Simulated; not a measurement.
Input:

Input:
```yaml
crystal:
  periodic: [false, false, false]
  atoms:
    - {symbol: Ti, position_ang: [0.00000000, 0.00000000, 0.00000000]}
    - {symbol: I, position_ang: [0.00000000, 0.00000000, 2.61400072]}
    - {symbol: I, position_ang: [-0.00000000, -0.00000000, -2.61400072]}
basis:
  gaussian:
    orbitals: def2-TZVPD
hamiltonian:
  xc: {name: wB97M-V}
magnetization: {spin_polarized: true, initial_magnetization: 2}
output: {forces: true}
```

Task: Which total energy does the run end on?

Result: -1444.88201 Eh (wB97M-V/def2-TZVPD). The basis has 166 functions.

The spin state was set by rule; other spins were not relaxed.
